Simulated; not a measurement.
Species: Th2+. Configuration: [Rn] 5f1.5 7s0.5 (fractional occupations, a model configuration). Method: Dirac Kohn-Sham, BLYP, spin-unpolarised, spherical densities, finite nucleus; open shells are shared between the two j in proportion to 2j + 1; Fermi nuclear charge, rms radius 5.7848 fm; computed with a radial shooting solver on a logarithmic mesh with Libxc functionals.

X-ray form factor f0, the Fourier transform of the density (f0(0) = 88):

sin(theta)/lambda (1/angstrom),f0 (electrons)
0.05,86.864
0.1,83.857
0.15,79.808
0.2,75.421
0.25,71.118
0.3,67.103
0.4,60.105
0.5,54.226
0.6,49.129
0.8,40.779
1,34.427
1.25,28.288
1.5,23.463
2,17.167

Cost: the calculation behind this took 0.22 s of wall time on one thread (processor not recorded).
